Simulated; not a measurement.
Compare A (`CN1CBC1`) with its isomer B (`CN1BCC1`).

Calculated with an electronic-structure code (gas phase, PBE0-D4/def2-TZVP geometries, no zero-point term in ΔE). CBS: MP2 limit from def2 TZ/QZ plus the TZ coupled-cluster correction, frozen cores. Functionals use def2-TZVPP. B3LYP here is the variant with VWN-RPA as its local correlation; programs differ in this.

A:

```xyz
13

C    -0.858   -0.770    1.159
N     0.017   -0.615    0.031
C     1.203    0.241    0.198
B     0.913    0.817   -1.234
C    -0.494    0.128   -1.133
H    -0.334   -1.283    1.970
H    -1.227    0.198    1.548
H    -1.724   -1.376    0.880
H     2.131   -0.277    0.458
H     1.050    1.043    0.948
H     1.495    1.484   -2.033
H    -1.250    0.890   -0.857
H    -0.922   -0.480   -1.936
```

B:

Z-matrix (Å, degrees):
```
C
N 1 1.428
H 1 1.096 2 111.3
H 1 1.096 2 111.3 3 120.2
H 1 1.091 2 109.5 3 -119.9
B 2 1.394 1 139.6 3 119.9
C 2 1.459 1 126.1 3 -60.1
C 6 1.594 2 91.4 1 -180.0
H 6 1.196 2 129.4 1 0.0
H 7 1.097 2 113.2 1 62.0
H 7 1.097 2 113.2 1 -62.0
H 8 1.091 6 117.4 2 -114.0
H 8 1.091 6 117.4 2 114.0
```

Question: Which is lower in electronic energy at CCSD(T)/CBS, and by how much? (An estimate is asked.)

Answer: Computed: B, by 42.9 kcal/mol.

Question: Give E(B) − E(A) in kcal/mol with B3LYP, B3LYP-D4, CCSD(T)/def2-TZVPP, MP2/def2-TZVPP, LDA (SPW92), B2PLYP, r2SCAN-D4. (Estimate.)

Answer: the program gave: B3LYP -42.7, B3LYP-D4 -42.5, CCSD(T)/def2-TZVPP -43.1, MP2/def2-TZVPP -43.9, LDA (SPW92) -43.2, B2PLYP -43.2, r2SCAN-D4 -42.3. None reverses the order clearly.

Question: Does the order hold for the free energy at 298.15 K (harmonic terms from PBE0-D4)? (An estimate is asked.)

Answer: Computed: Yes: G(B) − G(A) = -41.1 kcal/mol.

Largest T1 diagnostic: 0.013.

At CCSD(T), def2-SVP lies −2.9 kcal/mol from the extrapolated value and def2-TZVPP −0.2 kcal/mol. Leaving LDA and LC-ωPBE aside and taking each functional with its dispersion term where it has one, the values, not all of them listed here, spread over 1.9 kcal/mol, from B2PLYP to ωB97X-V. LDA lies −0.8 kcal/mol from PBE without D4.

Wall-clock times of runs on species here (13 atoms): LC-wPBE/def2-TZVPP single point (2 runs), 2.1 to 2.6 s each; B3LYP-D4/def2-TZVPP single point (2 runs), 3.5 to 4.6 s each; r2SCAN-D4/def2-TZVPP single point (2 runs), 3.8 to 5.5 s each; wB97X-V/def2-TZVPP single point (2 runs), 6 to 7.5 s each; PBE0-D4/def2-TZVP relaxation (2 runs), 14 to 24 s each; PBE0-D4/def2-TZVP vibrational analysis (2 runs), 2.2 to 2.7 min each. They ran on 4 threads of Arm Neoverse V2 (where recorded). Some hosts were shared, so the times are rough. The program was a development build.
